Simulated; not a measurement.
Reactions of `BN([SiH3])[SiH2]F`.

Calculated with an electronic-structure code (gas phase, PBE0-D4/def2-TZVP geometries, no zero-point term in ΔE). CCSD(T)/CBS adds triple-zeta CCSD(T) − MP2 to the extrapolated MP2 energy (def2 sets, frozen cores). This one scheme is used for every species. Functionals use def2-TZVPP. B3LYP here is the variant with VWN-RPA as its local correlation; programs differ in this. Elements past krypton have def2 core potentials. For Br, I outer-core shells are correlated without core-valence functions, which leaves a few kJ/mol of doubt a bond. Scalar relativity is left out up to krypton. Each species was taken in one conformer, which may not be the lowest.

```tsv
reaction	B3LYP-D4 (kJ/mol)	B2PLYP (kJ/mol)	HF/CBS(def2) (kJ/mol)	CCSD(T)/CBS(def2) (kJ/mol)
`BN([SiH3])[SiH2]F` + `CO[SiH](O)O` → `CO[SiH](O)O[SiH3]` + `BN[SiH2]F`	-69	-69	-84	-64
`BN([SiH3])[SiH2]F` + `O=C([SiH3])O[SiH3]` → `O=C([SiH3])O[SiH2]F` + `BN([SiH3])[SiH3]`	4	4	2	3
`BN([SiH3])[SiH2]F` + `C=C[SiH2]O[SiH3]` → `C=C[SiH2]O[SiH2]F` + `BN([SiH3])[SiH3]`	-7	-7	-6	-7
`BN([SiH3])[SiH2]F` + `C[O][AlH][Br]` → `[SiH3][O][AlH][Br]` + `BN(C)[SiH2]F`	-89	-93	-96	-92
`BN([SiH3])[SiH2]F` + `B[SiH2]N` → `B[SiH](N)[SiH2]F` + `BN[SiH3]`	58	64	81	67
`BN([SiH3])[SiH2]F` + `N=C(N)F` → `BNC(=N)F` + `F[SiH2]N[SiH3]`	-5	-7	-10	-6
`BN([SiH3])[SiH2]F` + `C[SiH2]N` → `BN[SiH2]C` + `F[SiH2]N[SiH3]`	-26	-27	-27	-24
`BN([SiH3])[SiH2]F` + `C[CH2][AlH][CH3]` → `BN([SiH3])[SiH2]C` + `[CH3][AlH][CH2]F`	191	200	208	203
`BN([SiH3])[SiH2]F` + `CI` → `[SiH3]CI` + `BN[SiH2]F`	43	41	50	41
`BN([SiH3])[SiH2]F` + `O[Si](O)(O)O` → `BO[Si](O)(O)O` + `F[SiH2]N[SiH3]`	-15	-15	-26	-9
```

Largest T1 diagnostic: 0.016, for `O=C([SiH3])O[SiH3]`.

Wall times of runs on species here (5 to 15 atoms): PBE0-D4/def2-TZVPP single point (27 runs), 0.6 to 5 s each on 2 to 4 threads, plus one NVIDIA H100 GPU for 3 of the runs; PBE0-D4/def2-TZVP vibrational analysis (21 runs), 15 s to 4.1 min each on 2 to 4 threads, plus one NVIDIA H100 GPU for 3 of the runs. They ran on various AMD EPYC, Arm Neoverse and Intel Xeon processors (where recorded). Some hosts and some GPUs were shared, and the program was a development build.
